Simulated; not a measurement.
Gas-phase electronic energies from the program, PBE0-D4/def2-TZVP geometries. CBS: MP2 limit from def2 TZ/QZ plus the TZ coupled-cluster correction, frozen cores. This one scheme is used for every species. DFT in def2-TZVPP. One conformer a species, not always the lowest.

Consider the ligand exchange at the Si–S bond: `C[SiH2]SP` + `FCS` → `C[SiH2]SCF` + `PS`.

`C[SiH2]SP`:

```xyz
11

C     0.994    1.669   -0.639
Si    0.352    0.083    0.101
S    -1.649   -0.241   -0.588
P    -2.087   -2.060    0.404
H     0.376    2.517   -0.338
H     1.001    1.615   -1.729
H     2.017    1.853   -0.299
H     1.187   -1.081   -0.302
H     0.337    0.145    1.588
H    -0.899   -2.778    0.094
H    -1.628   -1.722    1.708
```

`FCS`:

```xyz
6

F     0.972    0.210    1.161
C    -0.060    0.386    0.270
S    -0.651   -1.151   -0.429
H     0.281    1.061   -0.515
H    -0.906    0.826    0.801
H     0.365   -1.332   -1.288
```

`C[SiH2]SCF`:

```xyz
12

C     1.547    0.920    0.218
Si    0.022    0.373    1.136
S    -0.663   -1.572    0.542
C    -1.353   -1.163   -1.068
F    -0.385   -0.910   -2.015
H     1.862    1.911    0.555
H     1.349    0.961   -0.855
H     2.366    0.218    0.387
H     0.279    0.245    2.593
H    -1.098    1.328    0.902
H    -1.994   -0.282   -1.000
H    -1.932   -2.029   -1.394
```

`PS`:

Cartesian coordinates in Å:
```
P 0.756 -0.193 -0.187
S -1.271 0.386 0.009
H 0.674 -1.403 0.549
H 1.262 0.535 0.922
H -1.420 0.676 -1.293
```

| level | ΔE (kJ/mol) |
| --- | --- |
| PBE-D4 | 2.9 |
| PBE0-D4 | 3.5 |
| ωB97X-V | 1.7 |
| ωB97M-V | 2.6 |
| PBE | 2.1 |
| CCSD(T)/def2-TZVPP | 3.4 |
| HF/def2-QZVPP | 2.7 |
| CCSD/CBS(def2) | 3.4 |

(1) What does CCSD(T)/CBS give? (Best estimate.)

Largest T1 diagnostic among the species: 0.012.

## Answers

(1) Computed: +3.8 kJ/mol. The listed levels differ from it by -0.9, -0.3, -2.1, -1.2, -1.7, -0.4, -1.1, -0.4 kJ/mol.

CCSD(T)/CBS has its own doubt, a few kJ/mol and more with outer-core shells, so smaller differences from it don't rank the levels.

Wall-clock times of runs on species here (5 to 12 atoms): PBE-D4/def2-TZVPP single point (4 runs), 0.95 to 2.5 s each; B97M-V/def2-TZVPP single point (3 runs), 4.4 to 9.5 s each; wB97M-V/def2-TZVPP single point (4 runs), 4.4 to 12 s each; PBE0-D4/def2-TZVP relaxation (4 runs), 6 to 38 s each; PBE0-D4/def2-TZVP vibrational analysis (3 runs), 20 s to 1.8 min each; CCSD(T)/def2-TZVPP single point (4 runs), 4.2 s to 3.3 min each. They ran on 2 to 4 threads of Arm Neoverse V1 or Arm Neoverse V2. The hosts were shared, so the times are rough. The program was a development build.
